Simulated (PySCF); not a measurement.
A survey of 17O NMR shifts

Averaged over atoms made equivalent by symmetry, fast rotation or ring inversion, non-relativistic, one conformer, gas phase. Shieldings: GIAO PBE0/pcSseg-1; geometry: GFN2-xTB; PySCF 2.14.

Shieldings were converted by a linear fit to measured shifts: 17O: δ = 266.70 − 0.911σ (rms 10.7 ppm, 155 shifts, 12.2 ppm with the 3 outliers that the fit left out vs liquid water, solution or neat liquid). Occasional misses reach two or three times the rms, and more in compound classes unlike the fitted ones.

Q: Give the 17O shifts of `O=C(O)c1cccc(F)c1`, `C=C[C@@](F)(CC(F)(F)F)C(=O)F`, `CCOCc1cnoc1[SiH3]`, `CC[C@@H](C#N)[SiH2]OC(C)=O`.

A: 
```tsv
compound	environment	δ (ppm)
[O:1]=[C:2]([OH:3])[c:4]1[cH:5][cH:6][cH:7][c:8]([F:9])[cH:10]1	O1: carbonyl oxygen	341.5
[O:1]=[C:2]([OH:3])[c:4]1[cH:5][cH:6][cH:7][c:8]([F:9])[cH:10]1	O3: acid hydroxyl oxygen	142.2
C=C[C@@](F)(CC(F)(F)F)C(=O)F	carbonyl oxygen	370.7
[CH3:1][CH2:2][O:3][CH2:4][c:5]1[cH:6][n:7][o:8][c:9]1[SiH3:10]	O8: aromatic ring oxygen	350.7
[CH3:1][CH2:2][O:3][CH2:4][c:5]1[cH:6][n:7][o:8][c:9]1[SiH3:10]	O3: ether oxygen	7.1
[CH3:1][CH2:2][C@@H:3]([C:4]#[N:5])[SiH2:6][O:7][C:8]([CH3:9])=[O:10]	O10: carbonyl oxygen	389.0
[CH3:1][CH2:2][C@@H:3]([C:4]#[N:5])[SiH2:6][O:7][C:8]([CH3:9])=[O:10]	O7: oxygen bonded to C, Si	142.7
```

Q: Order these by 17O shift, lowest first.
A. CSc1cocp1
B. FC(F)[C@@H]1CCCCO1
C. CC(=O)CC(C)=O
D. C[C@H](F)C(C)(C)C(=O)F

A: B (16.0 ppm, ether oxygen), A (287.4 ppm, aromatic ring oxygen), D (366.3 ppm, carbonyl oxygen), C (574.1 ppm, ketone oxygen).

In solution the two oxygens of a carboxylic acid give one averaged line by proton exchange, and hydrogen bonding shields acid and N–H amide carbonyl oxygens by tens of ppm; neither is in these numbers.

Run times: 8 timed runs behind this (PBE0/pcSseg-1 NMR shielding; inputs of 12 to 21 atoms) took 15 to 87 s of wall time each (median 33 s), on one thread of Arm Neoverse N1 or Arm Neoverse V1 (where recorded). Some hosts were shared with other jobs.
